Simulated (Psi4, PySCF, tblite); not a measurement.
Interaction energy of CH4 ··· CHF3 (SMILES C and FC(F)F). Monomers: optimised at B3LYP-D3(BJ) (def2-TZVP), held rigid. Orientation: a random orientation, not optimised. Only R, the distance of the centres of mass, is varied, so the lowest point isn't the relaxed dimer.

Geometry at R = 4.35 Å (first 5 atoms: monomer A):
```
10

C      0.0000     0.0000     0.0000
H      0.9347    -0.5591    -0.0043
H      0.1635     0.9839    -0.4375
H     -0.3512     0.1122     1.0248
H     -0.7470    -0.5370    -0.5830
F     -4.6198     0.9630     1.3862
C     -4.2977    -0.2690     0.9686
F     -4.7193    -1.1522     1.8841
F     -2.9630    -0.3528     0.8793
H     -4.7575    -0.4745     0.0017
```

- GFN2-xTB (tblite)
- RHF/6-31G* = PySCF 2.14.0 with restricted Hartree-Fock/6-31G*, spherical d, no counterpoise correction
- RKS-LDA (SVWN5)/6-31G* = restricted LDA (SVWN5)/6-31G*, spherical d, no counterpoise correction (PySCF)
- SAPT0/jun-cc-pVDZ, frozen core (Psi4)

Interaction energies in kcal/mol; the last columns give the difference from SAPT0:

| R / Å | GFN2-xTB | RHF/6-31G* | RKS-LDA (SVWN5)/6-31G* | SAPT0/jun-cc-pVDZ | GFN2-xTB − SAPT0/jun-cc-pVDZ | RHF/6-31G* − SAPT0/jun-cc-pVDZ | RKS-LDA (SVWN5)/6-31G* − SAPT0/jun-cc-pVDZ |
|---|---|---|---|---|---|---|---|
| 3.74 | 6.77 | 8.13 | 1.34 | 6.86 | -0.08 | 1.27 | -5.52 |
| 3.96 | 2.39 | 3.33 | -1.05 | 2.75 | -0.36 | 0.57 | -3.81 |
| 4.11 | 1.02 | 1.70 | -1.51 | 1.40 | -0.38 | 0.30 | -2.91 |
| 4.35 | 0.09 | 0.47 | -1.44 | 0.39 | -0.30 | 0.08 | -1.82 |
| 4.58 | -0.18 | 0.05 | -1.05 | 0.03 | -0.22 | 0.01 | -1.08 |
| 4.78 | -0.24 | -0.06 | -0.70 | -0.07 | -0.17 | 0.01 | -0.63 |
| 5.03 | -0.23 | -0.07 | -0.38 | -0.10 | -0.13 | 0.03 | -0.27 |
| 5.37 | -0.18 | -0.03 | -0.13 | -0.09 | -0.10 | 0.05 | -0.04 |
| 5.89 | -0.12 | 0.00 | -0.01 | -0.05 | -0.07 | 0.05 | 0.04 |
| 6.54 | -0.06 | 0.00 | 0.00 | -0.02 | -0.04 | 0.03 | 0.03 |
| 7.58 | -0.03 | 0.00 | 0.00 | -0.01 | -0.02 | 0.01 | 0.01 |
| 8.86 | -0.01 | 0.00 | 0.00 | 0.00 | -0.01 | 0.00 | 0.00 |

GFN2-xTB is furthest from SAPT0/jun-cc-pVDZ at 4.11 (-0.38 kcal/mol, below); its mean absolute difference over the points is 0.16 kcal/mol.

RHF/6-31G* is furthest from SAPT0/jun-cc-pVDZ at 3.74 (1.27 kcal/mol, above); its mean absolute difference over the points is 0.20 kcal/mol.

RKS-LDA (SVWN5)/6-31G* is furthest from SAPT0/jun-cc-pVDZ at 3.74 (-5.52 kcal/mol, below); its mean absolute difference over the points is 1.35 kcal/mol.
